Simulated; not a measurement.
Results of a calculation; reference values are marked as such.
Ds I, 110 electrons, occupied as [Rn] 5f12 6d9 7s1 7p2 (a chosen configuration; the ground configuration is not known).

Level of theory: Dirac Kohn-Sham, PBE, spin-unpolarised, spherical densities, point nucleus; open shells fill j = l - 1/2 first (a radial shooting solver on a logarithmic mesh with Libxc functionals).

Energy parts (eV):
total: -1229693.47
kinetic: 1757396.65
electron-nucleus: -3407319.54
Hartree: 438700.56
exchange-correlation: -18471.13

Orbitals (lengths in bohr, moments of r in powers of bohr):
| orbital | occ. | eigenvalue (eV) | <r^2> | <r> |
|---|---|---|---|---|
| 1s1/2 | 2 | -183509.2 | 0.0001481 | 0.01008 |
| 2s1/2 | 2 | -36973.24 | 0.002116 | 0.04145 |
| 2p1/2 | 2 | -35784.08 | 0.001384 | 0.03247 |
| 2p3/2 | 4 | -25951.28 | 0.002538 | 0.04557 |
| 3s1/2 | 2 | -9858.290 | 0.01398 | 0.1098 |
| 3p1/2 | 2 | -9332.736 | 0.01232 | 0.1020 |
| 3p3/2 | 4 | -6964.066 | 0.01832 | 0.1253 |
| 3d3/2 | 4 | -6222.354 | 0.01343 | 0.1069 |
| 3d5/2 | 6 | -5810.834 | 0.01495 | 0.1133 |
| 4s1/2 | 2 | -2795.401 | 0.06306 | 0.2359 |
| 4p1/2 | 2 | -2550.051 | 0.06163 | 0.2322 |
| 4p3/2 | 4 | -1880.133 | 0.08599 | 0.2750 |
| 4d3/2 | 4 | -1521.695 | 0.08191 | 0.2666 |
| 4d5/2 | 6 | -1412.071 | 0.08887 | 0.2781 |
| 4f5/2 | 6 | -941.3185 | 0.07666 | 0.2576 |
| 4f7/2 | 8 | -909.3114 | 0.07973 | 0.2630 |
| 5s1/2 | 2 | -721.7695 | 0.2456 | 0.4684 |
| 5p1/2 | 2 | -615.4661 | 0.2569 | 0.4780 |
| 5p3/2 | 4 | -425.9576 | 0.3546 | 0.5621 |
| 5d3/2 | 4 | -277.3240 | 0.4026 | 0.5961 |
| 5d5/2 | 6 | -250.1328 | 0.4371 | 0.6214 |
| 5f5/2 | 6 | -75.7221 | 0.6132 | 0.7264 |
| 5f7/2 | 6 | -70.0850 | 0.6417 | 0.7429 |
| 6s1/2 | 2 | -132.1684 | 1.021 | 0.9573 |
| 6p1/2 | 2 | -94.7079 | 1.179 | 1.027 |
| 6p3/2 | 4 | -54.9856 | 1.760 | 1.253 |
| 6d3/2 | 4 | -13.5932 | 3.134 | 1.647 |
| 6d5/2 | 5 | -10.4134 | 3.662 | 1.775 |
| 7s1/2 | 1 | -11.2249 | 6.660 | 2.427 |
| 7p1/2 | 2 | -4.1637 | 11.48 | 3.144 |
| 7p3/2 | 0 | -1.5386 | 24.71 | 4.574 |

The highest occupied level is 7p1/2 at -4.164 eV. Summed over all electrons, <r^2> = 88.93 bohr^2, which gives a Langevin (diamagnetic) susceptibility term of -70.4 x 10^-6 cm^3/mol.

Timing: the calculation behind this took 0.33 s (wall time) on one thread (processor not recorded).
